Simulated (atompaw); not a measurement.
## Logarithmic derivatives: Cl, PAW (atompaw)

atompaw 4.2.0.5 input, output lines left out:

```
Cl 17
GGA-PBE scalarrelativistic loggrid 1500 logderivrange -4 5 226
3 3 0 0 0 0
3 1 4
0 0 0
c
c
v
c
v
2
1.55 1.50 1.25 1.10
y
-1.2
n
y
0.3
n
y
-0.1
y
0.65
n
custom polynom vanderbiltortho besselshape
bessel
1.55
1.55
1.55
1.55
1.20
1.20
```

The phase is arctan(r·u′/u) with u = r·R(r), unwrapped; energies in Ry, scanned from -4 to 5 Ry. A pole is an energy at which the radial function vanishes at the test radius. The pseudo phase is shifted by a multiple of π to meet the all-electron one at the reference energy, and phase errors are pseudo minus all-electron; the curves can meet again beyond the range given. Levels narrower than the energy grid can be missing from the lists of poles.

For each channel, where are the poles, and over which energies does the pseudopotential scatter like the atom?

```csv
channel,radius (bohr),reference energy (Ry),"poles, all-electron","poles, pseudo",unbroken range about the reference energy with phases within 0.05 rad,phase error 1 Ry above the reference energy (rad)
s,1.55,-2.36,1.72,1.72,the whole range,+0.000
p,1.55,-1.43,3.00,3.00,the whole range,+0.000
d,1.55,-0.10,3.91,3.91,the whole range,+0.000
```

Phases in the s channel:

```tsv
E (Ry)	all-electron	pseudo
-4.00	0.707	0.707
-3.52	0.426	0.426
-3.04	-0.005	-0.005
-2.56	-0.497	-0.497
-2.08	-0.870	-0.870
-1.60	-1.104	-1.104
-1.12	-1.250	-1.250
-0.64	-1.347	-1.347
-0.16	-1.417	-1.417
0.32	-1.469	-1.469
0.80	-1.510	-1.510
1.28	-1.544	-1.544
1.76	-1.573	-1.573
2.24	-1.599	-1.599
2.72	-1.622	-1.622
3.20	-1.643	-1.644
3.68	-1.664	-1.666
4.16	-1.685	-1.687
4.64	-1.706	-1.709
```

The atompaw run behind this took 0.59 s on one thread (processor not recorded).
